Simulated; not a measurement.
Results of a calculation; reference values are marked as such.
Bk I, configuration [Rn] 5f9 7s2.

Level of theory: scalar-relativistic Kohn-Sham, PBE, spin-polarised, spherical densities, finite nucleus; open shells are filled with parallel spins first (spin-orbit coupling, left out, can overturn this in heavy ions); Fermi nuclear charge, rms radius 5.82 fm (estimated from 0.836 A^(1/3) + 0.57 fm) (a radial shooting solver on a logarithmic mesh with Libxc functionals).

Energy parts (eV):
total: -872077.16
kinetic: 1048753.28
electron-nucleus: -2228961.63
Hartree: 322280.28
exchange-correlation: -14149.09

Orbitals (lengths in bohr, moments of r in powers of bohr; <r^-3> diverges for s and p1/2; r(max) is where P^2 peaks):
orbital  occ.  eigenvalue (eV)  <r^-3>   <1/r>    r(max)      <r^2>
1s up       1        -132057.9       -   135.3  0.007360  0.0002247
1s down     1        -132057.9       -   135.3  0.007360  0.0002247
2s up       1        -25206.70       -   31.93   0.04444   0.003332
2s down     1        -25206.68       -   31.93   0.04444   0.003332
2p up       3        -20540.29   59690   25.86   0.03857   0.003069
2p down     3        -20540.28   59690   25.86   0.03857   0.003069
3s up       1        -6471.393       -   11.71    0.1262    0.02136
3s down     1        -6470.797       -   11.71    0.1262    0.02136
3p up       3        -5191.654   14780   10.02    0.1303    0.02340
3p down     3        -5191.023   14790   10.02    0.1303    0.02340
3d up       5        -4167.900    1561   9.236    0.1068    0.01958
3d down     5        -4167.406    1561   9.237    0.1068    0.01958
4s up       1        -1698.267       -   5.128    0.2803    0.09741
4s down     1        -1697.888       -   5.128    0.2803    0.09743
4p up       3        -1280.944    3999   4.448    0.3021     0.1153
4p down     3        -1280.632    3998   4.448    0.3021     0.1153
4d up       5        -891.3810   389.0   4.016    0.3047     0.1250
4d down     5        -891.0330   388.9   4.016    0.3047     0.1250
4f up       7        -490.0552   88.89   3.677    0.2619     0.1203
4f down     7        -489.4901   88.88   3.677    0.2620     0.1202
5s up       1        -385.3181       -   2.351    0.5746     0.4048
5s down     1        -383.4740       -   2.357    0.5740     0.4033
5p up       3        -253.2709   999.4   2.010    0.6413     0.5194
5p down     3        -250.8774    1006   2.016    0.6403     0.5172
5d up       5        -122.5258   80.79   1.682    0.7182     0.7087
5d down     5        -119.6678   81.47   1.687    0.7164     0.7062
5f up       7          -4.7215   8.872   1.103    0.8974      1.900
5f down     2          -1.9879   8.506   1.073    0.8968      2.212
6s up       1         -55.3710       -  0.9989     1.211      1.965
6s down     1         -52.7062       -  0.9898     1.214      1.998
6p up       3         -24.5559   151.6  0.7720     1.466      3.170
6p down     3         -22.6539   144.0  0.7572     1.479      3.289
7s up       1          -4.0492       -  0.3167     3.299      17.69
7s down     1          -3.7903       -  0.3065     3.400      18.81

The highest occupied level is 5f down at -1.988 eV. Summed over all electrons, <r^2> = 92.78 bohr^2, which gives a Langevin (diamagnetic) susceptibility term of -73.5 x 10^-6 cm^3/mol. The spin density at the nucleus is 2.69 e/bohr^3 (1s 0.07, 2s -2.38, 3s -18.33, 4s 17.56, 5s -66.54, 6s 54.95, 7s 17.37). The electron density at the nucleus is 1.055e+07 e/bohr^3 (large components only).

Time and hardware: the calculation behind this took 2.9 s of wall time on one thread (processor not recorded).
